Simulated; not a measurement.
The numbers below are computed, except where a source is named.
All-electron atom: the silicon ion Si1.5+ in [Ne] 3s2 3p(up 0.5, down 0) (fractional occupations, a model configuration). Code: a radial shooting solver on a logarithmic mesh with Libxc functionals. Model: scalar-relativistic Kohn-Sham, r2SCAN, spin-polarised, spherical densities, finite nucleus; meta-GGA in the generalised Kohn-Sham scheme; Fermi nuclear charge, rms radius 3.1224 fm.

Normalised radial functions P(r) = r R(r), r in bohr:

```
   r/bohr * 2s up, o 3s up, + 3p up (the largest magnitude, 1.38, reaches the edge; | marks zero, & curves that meet)
 0.003585                             +o*
 0.004557                             +o*
 0.005839                             +o *
 0.007423                             +o  *
 0.009513                             +o  *
  0.01209                             + o  *
   0.0155                             + o    *
   0.0197                             + o     *
  0.02525                             +  o     *
  0.03209                             +  o       *
  0.04113                             |+ o        *
  0.05228                             |+  o       *
    0.067                             |+  o       *
  0.08517                             | +o       *
   0.1091                             | o+    *
   0.1387                             |o* +
   0.1778                        *  o |    +
    0.226                *        o   |    +
   0.2896         *             o     |     +
   0.3682    *                 o      |     +
   0.4718  *                    o     |    +
   0.5998     *                    o  | +
   0.7625           *                +|o
   0.9771                  *     +    |      o
    1.242                   +   *     |           o
    1.592                +          * |              o
    2.024               +            *|             o
    2.593                 +           *          o
    3.297                    +        *      o
    4.224                        +    *  o
     5.37                           + *o
    6.882                             &
```

2s up: eigenvalue -158.71 eV, 1 radial node at r = 0.152 bohr, <r> = 0.565 bohr, 90 % of the charge inside 0.889 bohr. 3s up: eigenvalue -24.316 eV, 2 radial nodes at r = 0.149, 0.715 bohr, <r> = 2.02 bohr, 90 % of the charge inside 3.02 bohr. 3p up: eigenvalue -16.176 eV, 1 radial node at r = 0.711 bohr, <r> = 2.32 bohr, 90 % of the charge inside 3.52 bohr.

Time and hardware: the run behind this took 0.22 s on one thread (processor not recorded).
